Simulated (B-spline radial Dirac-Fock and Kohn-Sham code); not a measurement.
## 2p3/2 emission of Cf³⁺

System: californium as Cf³⁺ in the configuration [Rn] 5f9, inside a Watson sphere of charge -3 and radius 2.2 Å (a model of the Madelung potential; inside it an electron's potential energy is raised by 19.6 eV).

Level of theory: one-electron (LDA, Dirac) transition rates at Dirac-Fock energies; a radial atomic solver.

```
 line  multipole  energy (eV)  width (meV)  share (%)
L3-M1         E1      13136.9          238       4.95
L3-M2         E2      13551.1         3.16     0.0657
L3-M3         E2      14779.3         2.90     0.0603
L3-M4         E1      15419.3          363       7.55
L3-M5         E1      15656.1         3180       66.3
L3-N1         E1      18084.5         61.6       1.28
L3-N4         E1      18909.5         74.4       1.55
L3-N5         E1      18969.3          689       14.3
L3-N6         E2      19367.3         1.23     0.0255
L3-N7         E2      19383.1         6.71      0.140
L3-O1         E1      19483.9         16.7      0.348
L3-O4         E1      19765.2         15.6      0.324
L3-O5         E1      19777.8          144       3.00
L3-P1         E1      19848.5         3.48     0.0725
```

The listed lines hold 99.9 % of the radiative rate. The radiative width is 4.81 eV in the length form and 4.88 eV in the velocity form; the two differ because the transition energies are not eigenvalue differences of the potential that gave the orbitals.

Values without a named source are computed, but for edge energies of neutral atoms, which are taken from tables.
